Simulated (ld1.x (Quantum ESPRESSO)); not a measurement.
U: RRKJ pseudisation with PW91, scalar-relativistic reference atom.

ld1.x (Quantum ESPRESSO) 7.5 input, shortened:

```
&input
   title='U', zed=92., rel=1, dft='PW91', iswitch=3,
   config='[Rn] 5f3 6d1 7s0.5 7p0'
 /
 &inputp
   pseudotype=2, tm=.false., rho0=0.005, lloc=0,
   nlcc=.true.
 /
4
6P  2  1   6.00   0.00  1.70  1.70  0.0
6D  3  2   1.00   0.00  3.20  3.20  0.0
5F  4  3   3.00   0.00  1.60  1.60  0.0
6S  1  0   2.00   0.00  1.55  1.55  0.0
 &test
   configts(1)='5f3 6s2 6p6 6d1 7s0.5 7p0'
 /
```

Occupied shells without a wave of their own: 7s. They enter only through the test configuration that unscreens the potential, and ld1.x also counts them in the model core charge.

All-electron outer shells of the reference configuration (PW91, scalar-relativistic, ld1.x):

```json
{"shell": "5p", "level (eV)": "-216.73", "outermost node (bohr)": "0.41", "outermost maximum (bohr)": "0.71"}
{"shell": "5d", "level (eV)": "-108.48", "outermost node (bohr)": "0.43", "outermost maximum (bohr)": "0.80"}
{"shell": "6s", "level (eV)": "-57.41", "outermost node (bohr)": "0.78", "outermost maximum (bohr)": "1.35"}
{"shell": "6p", "level (eV)": "-32.75", "outermost node (bohr)": "0.89", "outermost maximum (bohr)": "1.61"}
{"shell": "5f", "level (eV)": "-12.80", "outermost node (bohr)": "0.44", "outermost maximum (bohr)": "1.05"}
{"shell": "7s", "level (eV)": "-12.06", "outermost node (bohr)": "1.74", "outermost maximum (bohr)": "3.25"}
{"shell": "6d", "level (eV)": "-10.99", "outermost node (bohr)": "1.07", "outermost maximum (bohr)": "2.32"}
{"shell": "7p", "level (eV)": "-7.70", "outermost node (bohr)": "2.17", "outermost maximum (bohr)": "4.28"}
```

(1) Does the generator finish with these settings?

Results:

(1) No. ld1.x (Quantum ESPRESSO) 7.5 stopped with "compute_phi: phi has nodes before r_c": the RRKJ expansion in Bessel functions gave a pseudo-wave with a node inside its radius. Before that it printed "This function has    1 nodes for 0 < r <    1.696".

Time and hardware: the calculation behind this lasted 0.21 s of wall time on one thread (processor not recorded).
